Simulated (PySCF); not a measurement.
## A survey of 19F NMR shifts

One averaged value for each set of equivalent atoms, relativity neglected, no solvent, one conformer. NMR shieldings at PBE0/pcSseg-1/GIAO; coordinates at the GFN2-xTB level; PySCF.

Shieldings were converted by a linear fit to measured shifts: 19F (scatter 6.0 ppm rms, 7.0 ppm with the 5 outliers that the fit left out vs CFCl3, solution or neat liquid, with a term for F on sp3 carbon). Occasional misses reach two or three times the rms, and more in compound classes unlike the fitted ones.

Q: Give the 19F shifts of `FC(F)(F)[Si@H](CCl)C1CC1`, `FC(F)(F)[C@@H](Cl)[C@H]1CC[SiH2]1`.

A: 
```json
{"compound": "FC(F)(F)[Si@H](CCl)C1CC1", "environment": "fluorine of a CF3 group (×3)", "δ (ppm)": "-62.6"}
{"compound": "FC(F)(F)[C@@H](Cl)[C@H]1CC[SiH2]1", "environment": "fluorine of a CF3 group (×3)", "δ (ppm)": "-75.9"}
```

Q: Order these by 19F shift, lowest first.
A. FC(F)(F)[Si@@H]1CC[C@@H](Cl)C1
B. C/C=C(\Cl)C[SiH2]C(F)(F)F
C. FC(F)(F)[C@@H](Cl)[C@@H]1CC[SiH2]1

A: C (-74.0 ppm, fluorine of a CF3 group), A (-62.3 ppm, fluorine of a CF3 group), B (-54.2 ppm, fluorine of a CF3 group).

Time and hardware: 5 timed runs behind this (PBE0/pcSseg-1 NMR shielding; inputs of 18 atoms) took 90 s to 1.8 min of wall time each (median 1.7 min), on one thread of Arm Neoverse N1. The hosts were shared with other jobs, which can slow a run.
